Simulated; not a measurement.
The numbers below are computed, except where a source is named.
Mc0.7+, 114.3 electrons, occupied as [Rn] 5f14 6d(3/2: 4, 5/2: 5.3) 7s2 7p3 (fractional occupations, a model configuration). Level of theory: Dirac Kohn-Sham, PBE, spin-unpolarised, spherical densities, point nucleus; open shells fill j = l - 1/2 first (a radial shooting solver on a logarithmic mesh with Libxc functionals).

Normalised radial functions P(r) = r R(r) (large component), r in bohr:

```
   r/bohr * 6d3/2, o 7s1/2, + 7p1/2 (the largest magnitude, 0.841, reaches the edge; | marks zero, & curves that meet)
  0.00114                             *+o
 0.001857                             *+ o
 0.003002                             *+ o
 0.004851                             * &
 0.007839                             *o +
  0.01277                           o |* +
  0.02064                         o   | *+
  0.03335                           o +    *
   0.0539                         +   |  o    *
  0.08781                           + |   o*
   0.1419                      *o     |    +
   0.2293                     *      o|+
   0.3706                     +       |        o   *
   0.6037                  o          |     * +
   0.9757  *                        o |    +
    1.577  *       +                  |                         o
    2.548        +           *        |                  o
    4.151                     +      *|   o
    6.708                            +&
    10.84                             &
```

6d3/2: eigenvalue -30.034 eV, 3 radial nodes at r = 0.111, 0.282, 0.654 bohr, <r> = 1.41 bohr, 90 % of the charge inside 2.07 bohr. 7s1/2: eigenvalue -23.757 eV, 6 radial nodes at r = 0.00927, 0.0419, 0.110, 0.238, 0.479, 1.01 bohr, <r> = 2.02 bohr, 90 % of the charge inside 2.90 bohr. 7p1/2: eigenvalue -13.443 eV, 5 radial nodes at r = 0.0333, 0.103, 0.235, 0.492, 1.08 bohr, <r> = 2.41 bohr, 90 % of the charge inside 3.54 bohr.

Timing: the run behind this took 0.28 s of wall time on one thread (processor not recorded).
